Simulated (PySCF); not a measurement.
1-bromo-1-fluoropropa-1,2-diene (C₃H₂BrF), SMILES C=C=C(F)Br. Heavy atoms are numbered as in [CH2:1]=[C:2]=[C:3]([F:4])[Br:5]. Hydrogens are named by the atom that carries them.

Geometry optimised at PBE0-D3(BJ)/def2-SVP.

All values below come from r2SCAN/def2-TZVP run with PySCF.

ESP charges are fitted to the potential on shells at 1.4 to 2.0 van der Waals radii. Atomic charges (e), one atom of each kind:

```tsv
atom	meta-Löwdin	IAO	Löwdin	ESP fit	Mulliken
C1 (CH2)	-0.23	-0.30	-0.16	-0.48	-0.24
C2	-0.06	-0.05	-0.12	0.10	0.07
C3	0.20	0.17	-0.60	0.01	0.05
F4	-0.22	-0.23	0.22	-0.06	-0.16
Br5	0.01	0.05	0.37	-0.03	-0.03
H on C1	0.15	0.18	0.14	0.23	0.15
```

Computed Mayer and Wiberg (Löwdin basis) orders of the bonds:
```
bond    Mayer  Wiberg
------  -----  ------
C1–C2    1.91    2.17
C2–C3    1.74    2.01
C3–F4    1.08    1.79
C3–Br5   1.22    1.64
```
